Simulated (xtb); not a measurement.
Sn(H)3(NCO) (CH3NOSn), SMILES C(=O)=[N][SnH3]. All values are semi-empirical tight-binding results from xtb (GFN2-xTB unless named), good for trends rather than for accurate numbers. Coordinates come from a GFN2-xTB optimisation.

For metal compounds this method's bond lengths and energies can be far off.

Computed properties:
orbital gap: 6.37 eV
zero-point energy: 19.6 kcal/mol
G − E(el) at 298.15 K (modified RRHO): 0.2 kcal/mol
